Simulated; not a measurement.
CH₂InNS⁺, that is InH2(NCS) with one electron fewer. Charge 1, multiplicity 2. Geometry r2SCAN-D4/def2-SVP, that of the neutral singlet; atoms count from 1.

```
atom   x (Å)   y (Å)   z (Å)
 In1  -0.188   1.169   0.918
  H2  -1.348   2.239   0.274
  H3   0.817   1.045   2.288
  N4   0.073  -0.462  -0.328
  C5   0.223  -1.384  -1.081
  S6   0.423  -2.607  -2.072
```

In the def2 sets In takes a core potential; there is no spin–orbit coupling.

Estimate the Mulliken populations from the PBE0/def2-TZVP orbitals of the program.


```csv
atom,charge (e),spin (α − β)
In1,0.57,-0.02
H2,0.04,0.03
H3,0.04,0.03
N4,-0.14,0.39
C5,0.21,-0.20
S6,0.28,0.77
```
Mulliken values and Mayer orders depend strongly on the basis.

Where does the spin sit?

Summed by element: In -0.02, H 0.06, N 0.39, C -0.20, S 0.77, of 1 unpaired in all. Largest on single atoms: S6 0.77, N4 0.39, C5 -0.20.

And the Mayer bond orders between bonded heavy atoms (over 0.3)?

In1–N4 0.63 (2.07 Å); N4–C5 2.16 (1.20 Å); C5–S6 1.71 (1.59 Å).
